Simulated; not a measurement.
CHClFGeN (`N#[C][GeH]([F])[Cl]`). Total charge 0; spin multiplicity 1.

```json
{"atom": "N1", "x (Å)": "1.229", "y (Å)": "2.203", "z (Å)": "-0.033"}
{"atom": "C2", "x (Å)": "0.682", "y (Å)": "1.192", "z (Å)": "0.011"}
{"atom": "Ge3", "x (Å)": "-0.170", "y (Å)": "-0.520", "z (Å)": "0.072"}
{"atom": "F4", "x (Å)": "-1.356", "y (Å)": "-0.399", "z (Å)": "1.308"}
{"atom": "Cl5", "x (Å)": "-1.176", "y (Å)": "-0.823", "z (Å)": "-1.760"}
{"atom": "H6", "x (Å)": "0.792", "y (Å)": "-1.651", "z (Å)": "0.402"}
```

Question: List the harmonic frequencies (cm⁻¹, unscaled) at PBE0-D4/def2-TZVP. (Best estimate.)

Answer: Computed: 103, 146, 195, 331, 340, 456, 506, 710, 719, 745, 2243, 2342.

Question: Is this a minimum?

Answer: Yes, all 12 modes are real.

Question: Give the ideal-gas thermochemistry at 298.15 K and 1 bar (rigid rotor, harmonic oscillator; point group C1, symmetry number 1).

Answer: Zero-point energy 52.8 kJ/mol; H(298) − E = 71.9 kJ/mol; entropy 342.2 J/(mol·K), of which translation 171.7, rotation 116.1, vibration 54.5; G(298) − E = -30.1 kJ/mol.

Question: And at 400, 500, 600, 800 and 1000 K?

Answer: 
| T (K) | H − E (kJ/mol) | S (J/mol/K) | G − E (kJ/mol) |
| --- | --- | --- | --- |
| 400 | 81.7 | 370.4 | -66.5 |
| 500 | 92.0 | 393.4 | -104.7 |
| 600 | 102.9 | 413.2 | -145.0 |
| 800 | 125.5 | 445.7 | -231.0 |
| 1000 | 149.2 | 472.2 | -322.9 |

Wall-clock times of runs on this molecule (6 atoms): PBE0-D4/def2-TZVP relaxation, 21 s; PBE0-D4/def2-TZVP vibrational analysis, 75 s. They ran on 4 threads of Arm Neoverse V1. The hosts were shared, and the program was a development build.
